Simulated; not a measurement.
Reactions of CH7GeNSi, SMILES `[GeH3][CH]1N[SiH2]1`.

Gas-phase electronic energies from the program, PBE0-D4/def2-TZVP geometries. CBS: MP2 limit from def2 TZ/QZ plus the TZ coupled-cluster correction, frozen cores. This one scheme is used for every species, atoms too. For atomizations the MP2-based limit and the directly extrapolated one differ by several kJ/mol either way, and by 10 to 25 for some Ge, Se and Sn compounds, so smaller differences from it don't rank the levels. Functionals use def2-TZVPP. No spin–orbit coupling; open shells (•) take unrestricted orbitals. Spin–orbit coupling would lower the free atoms: a little for C, Si; clearly for Ge. Bonds to Ge are less sure, by a few kJ/mol each and by 10 to 20 or more in all where they break to atoms, as the def2 sets lack core-valence functions. Scalar relativity is left out up to krypton. Each species was taken in one conformer, which may not be the lowest.

| reaction | CCSD/CBS(def2) (eV) | B2PLYP (eV) | ωB97X-V (eV) |
| --- | --- | --- | --- |
| `[GeH3][CH]1N[SiH2]1` + `NB(O)F` → `NB(F)[O][GeH3]` + `C1N[SiH2]1` | -0.46 | -0.53 | -0.52 |
| `[GeH3][CH]1N[SiH2]1` + H–F → `[F][GeH3]` + `C1N[SiH2]1` | -0.60 | -0.75 | -0.74 |
| `[GeH3][CH]1N[SiH2]1` → `[SiH3][GeH]1[CH2][NH]1` | 0.07 | 0.06 | 0.14 |
| `[GeH3][CH]1N[SiH2]1` → C• + Ge• + 7 H• + N• + Si• | 35.35 | 35.31 | 36.12 |
| `[GeH3][CH]1N[SiH2]1` → `[GeH2]` + `C1N[SiH2]1` | 1.62 | 1.54 | 1.69 |
| `[GeH3][CH]1N[SiH2]1` + NH₃ → `NC1N[SiH2]1` + GeH₄ | 0.54 | 0.46 | 0.43 |
| `[GeH3][CH]1N[SiH2]1` → `C1[NH][GeH2][SiH2]1` | -0.65 | -0.63 | -0.68 |
| `[GeH3][CH]1N[SiH2]1` + `CC=N` → `C/C=[N]\[GeH3]` + `C1N[SiH2]1` | 0.02 | -0.03 | -0.02 |
| `[GeH3][CH]1N[SiH2]1` + `C[O][Al]([CH3])[F]` → `[CH3][Al]([F])[O][GeH3]` + `CC1N[SiH2]1` | -1.17 | -1.19 | -1.16 |
| `[GeH3][CH]1N[SiH2]1` + `[OH][AlH][CH2]F` → `F[CH2][AlH][GeH3]` + `OC1N[SiH2]1` | 1.91 | 1.89 | 1.79 |

Q: Give the CCSD(T)/CBS values in the same order. (Estimate.)

A: Computed: -0.43, -0.56, 0.03, 35.89, 1.69, 0.55, -0.64, 0.02, -1.16, 1.91 eV.

Largest T1 diagnostic: 0.013, for `OC1N[SiH2]1`.

Wall times of runs on species here (2 to 11 atoms): PBE0-D4/def2-TZVPP single point (20 runs), 0.15 to 14 s each; wB97X-V/def2-TZVPP single point (20 runs), 0.4 to 30 s each; PBE0-D4/def2-TZVP relaxation (20 runs), 0.76 s to 2.7 min each; PBE0-D4/def2-TZVP vibrational analysis (15 runs), 1.2 s to 6.3 min each; CCSD(T)/def2-TZVPP single point (20 runs), 0.25 s to 8 min each. They ran on 2 to 4 threads of various AMD EPYC, Arm Neoverse and Intel Xeon processors (where recorded). Some hosts were shared, so the times are rough. The program was a development build.
